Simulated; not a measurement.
Someone proposes this structure and relaxes it. SbBr3 (intended: SMILES [Br][Sb]([Br])[Br]), every atom displaced at random, sigma 0.10 A.

```xyz
4

Sb     0.0992     0.0792     1.0081
Br     0.4204    -2.1193    -0.2534
Br     1.6296     1.4890    -0.3213
Br    -2.1492     0.5510    -0.4334
```
Charge 0, spin multiplicity 1.

Question: What does the optimisation end at, by B3LYP (VWN5)/def2-TZVP with def2 ECPs, restricted as run?

Answer: After 5 energy evaluations the energy has fallen by 4.92 kcal/mol and the intended bonds are there. The end point (C3v): minimum.

Final geometry:
```xyz
4

Sb    -0.0173     0.0339     0.8975
Br     0.5100    -2.1819    -0.2075
Br     1.6347     1.5117    -0.3254
Br    -2.1274     0.6362    -0.3646
```

Bonds are judged by distance (1.2 times the sum of covalent radii, 1.32 for bridging hydrogen, 1.5 where pieces are held stiffly; atoms across a flat four-ring of two O, N, S or halogen bridges, and doubly bridged s-block atoms, are not joined).
